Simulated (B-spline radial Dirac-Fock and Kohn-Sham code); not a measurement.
Magnetic form factor of the 4f shell of Cf⁴⁵⁺

System: californium as Cf⁴⁵⁺, [Kr] 4d10 4f7.

Level of theory: configuration-average Dirac-Fock orbitals; a radial finite-basis atomic code. ⟨j_K⟩ is the integral of the 4f radial density with the spherical Bessel function j_K(4πsr), s = sin θ/λ.

Hund's rules give S = 7/2, L = 0, J = 7/2 for 4f7, so g = 2.000, and the dipole approximation is F = ⟨j0⟩ + C₂⟨j2⟩ with C₂ = (2 − g)/g = 0.000.

| s (Å⁻¹) | ⟨j0⟩ | ⟨j2⟩ | ⟨j4⟩ | ⟨j6⟩ | F (dipole) |
| --- | --- | --- | --- | --- | --- |
| 0 | 1.0000 | 0.0000 | 0.0000 | 0.0000 | 1.0000 |
| 0.05 | 0.9983 | 0.0007 | 0.0000 | 0.0000 | 0.9983 |
| 0.1 | 0.9933 | 0.0027 | 0.0000 | 0.0000 | 0.9933 |
| 0.15 | 0.9850 | 0.0060 | 0.0000 | 0.0000 | 0.9850 |
| 0.2 | 0.9734 | 0.0106 | 0.0000 | 0.0000 | 0.9734 |
| 0.25 | 0.9588 | 0.0163 | 0.0001 | 0.0000 | 0.9588 |
| 0.3 | 0.9412 | 0.0232 | 0.0002 | 0.0000 | 0.9412 |
| 0.35 | 0.9208 | 0.0312 | 0.0004 | 0.0000 | 0.9208 |
| 0.4 | 0.8977 | 0.0400 | 0.0007 | 0.0000 | 0.8977 |
| 0.45 | 0.8723 | 0.0497 | 0.0010 | 0.0000 | 0.8723 |
| 0.5 | 0.8447 | 0.0600 | 0.0015 | 0.0000 | 0.8447 |
| 0.6 | 0.7838 | 0.0822 | 0.0031 | 0.0001 | 0.7838 |
| 0.7 | 0.7172 | 0.1056 | 0.0054 | 0.0002 | 0.7172 |
| 0.8 | 0.6468 | 0.1290 | 0.0086 | 0.0004 | 0.6468 |
| 0.9 | 0.5748 | 0.1515 | 0.0129 | 0.0007 | 0.5748 |
| 1 | 0.5029 | 0.1723 | 0.0182 | 0.0012 | 0.5029 |
| 1.1 | 0.4328 | 0.1904 | 0.0245 | 0.0019 | 0.4328 |
| 1.2 | 0.3660 | 0.2056 | 0.0317 | 0.0030 | 0.3660 |
| 1.4 | 0.2460 | 0.2254 | 0.0481 | 0.0062 | 0.2460 |
| 1.6 | 0.1483 | 0.2312 | 0.0657 | 0.0110 | 0.1483 |

Radial moments of the shell: ⟨r²⟩ = 0.09126, ⟨r⁴⟩ = 0.01329, ⟨r⁶⟩ = 0.002838 in powers of bohr.

Values without a named source are computed, but for edge energies of neutral atoms, which are taken from tables.
